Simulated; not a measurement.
Cu(AsH3)Ph (C6H8AsCu), relaxed as a singlet with RKS r2SCAN-D4/def2-SVP, starting from the GFN2-xTB geometry. Force threshold 0.02 eV/Å.

The restricted singlet is unstable towards broken spin symmetry in Hartree–Fock (as tested in another run); at r2SCAN-D4/def2-SVP this wasn't settled.

Start:

Cartesian coordinates in Å:
```
Cu -0.5764 0.6493 -1.5297
As -1.3743 1.4462 -3.6154
H -2.1786 2.6770 -3.8040
H -2.2896 0.6346 -4.4541
H -0.4862 1.7613 -4.7604
C 0.0751 -0.0509 0.1839
C -0.6434 0.0888 1.3851
C -0.1946 -0.4027 2.5986
C 1.0138 -1.0702 2.6757
C 1.7583 -1.2354 1.5223
C 1.2955 -0.7377 0.3163
H -1.5972 0.6062 1.3721
H -0.7925 -0.2634 3.4902
H 1.3704 -1.4565 3.6210
H 2.7067 -1.7558 1.5613
H 1.9131 -0.8908 -0.5629
```

```
step   energy (eV)  largest force component (eV/Å)  SCF passes
   1  -111811.5787                           0.957          23
   2  -111811.7238                           0.476          22
   3  -111811.7443                           0.060          23
   4  -111811.7445                           0.012          24
```

Force components are those of the run's own axes.

End:

```xyz
16

Cu   -0.570    0.638   -1.511
As   -1.342    1.398   -3.529
H    -2.150    2.673   -3.634
H    -2.278    0.536   -4.348
H    -0.377    1.713   -4.651
C     0.059   -0.031    0.144
C    -0.679    0.121    1.339
C    -0.223   -0.380    2.565
C     0.998   -1.056    2.636
C     1.755   -1.223    1.472
C     1.289   -0.718    0.253
H    -1.643    0.644    1.325
H    -0.826   -0.242    3.470
H     1.359   -1.450    3.592
H     2.715   -1.752    1.514
H     1.912   -0.870   -0.638
```

By distances, no bond broke or formed. The bond that changes most is Cu1–As2, from 2.37 to 2.29 Å (atoms count from 1).

No frequencies were taken in this run, so the end may be a saddle point.

Hardware: 2 threads of AMD EPYC 7R13 on a shared host and a share (18 GiB) of an NVIDIA H100 80GB HBM3. Wall time 18 s, peak host memory 0.85 GiB.
